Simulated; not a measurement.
Relaxation of a periodic cell of 27 atoms, H18SO8 (contents 8 H2O + 1 SH2, density as packed 0.99 g/cm³ with natural masses), to a largest force component of 0.3 eV/Å in at most 15 steps.

All numbers below come from an electronic-structure code, DFT PBE-D3(BJ), scalar-relativistic, plane waves, PAW. Settings: accuracy low, cutoff 420 eV, k mesh 1x1x1, fermi-dirac smearing 0.05 eV, no spin polarisation.

```xyz
27
Lattice="6.6943 0.0000 0.0000 0.0000 6.6943 0.0000 0.0000 0.0000 6.6943" Properties=species:S:1:pos:R:3
O 4.277 6.659 0.774
H 4.268 7.429 0.186
H 4.275 5.903 0.169
O 6.771 4.385 1.192
H 6.907 5.288 0.869
H 5.815 4.331 1.341
O 1.928 1.004 4.419
H 2.564 1.258 5.105
H 1.969 0.037 4.409
O 3.307 3.627 6.537
H 3.334 4.416 5.976
H 2.560 3.118 6.191
O 0.974 5.508 5.718
H 1.165 6.408 6.019
H 0.627 5.629 4.822
O 3.892 4.615 3.146
H 4.136 4.303 2.262
H 3.843 5.577 3.051
O 5.393 1.427 4.185
H 4.455 1.290 4.387
H 5.852 0.816 4.781
O 0.583 3.486 4.167
H 0.403 2.540 4.264
H 0.081 3.895 4.888
S 0.476 1.402 0.898
H 0.968 2.398 0.149
H -0.372 0.998 -0.057
```

Task: Where does it end, and by what steps?

Result: The run ended unconverged. Limits of this set-up: coarse k mesh, low accuracy level. After 14 steps the energy has fallen by 3.799 eV; H12 moved furthest, 1.68 Å.

```tsv
step	energy less start (eV)	largest force component (eV/Å)	accepted
0	0.0000	0.578	yes
1	-0.6620	1.390	yes
2	-1.1581	1.996	yes
3	-1.6757	2.460	yes
4	-2.1011	1.673	yes
5	-2.4468	0.851	yes
6	-2.6209	0.854	yes
7	-2.8228	0.683	yes
8	-2.9837	0.805	yes
9	-3.0991	0.726	yes
10	-3.2405	1.207	yes
11	-3.3982	0.959	yes
12	-3.5666	0.785	yes
13	-3.7053	0.771	yes
14	-3.7992	0.669	yes
```

```xyz
27
Lattice="6.6943 0.0000 0.0000 0.0000 6.6943 0.0000 0.0000 0.0000 6.6943" Properties=species:S:1:pos:R:3
O 4.235 6.347 1.055
H 3.536 7.024 0.987
H 4.032 5.692 0.319
O 6.688 4.445 1.823
H 6.461 5.023 1.077
H 5.845 4.365 2.326
O 2.819 1.169 4.075
H 2.160 1.898 4.189
H 2.348 0.366 4.383
O 3.550 4.463 5.975
H 3.913 4.548 5.065
H 2.625 4.766 5.861
O 1.117 5.760 5.272
H 0.434 6.446 5.461
H 0.675 5.019 4.772
O 4.200 4.634 3.158
H 3.580 3.931 2.900
H 4.034 5.354 2.488
O 5.516 1.109 4.146
H 4.523 1.190 4.197
H 5.660 0.380 3.497
O 0.698 3.084 4.546
H -0.036 2.544 4.156
H 0.701 2.736 5.478
S 0.926 1.580 0.666
H 0.546 2.802 1.198
H -0.336 1.075 0.781
```

Run time: 23 s on 1 thread of Arm Neoverse V2 (shared host), peak memory 0.35 GiB.
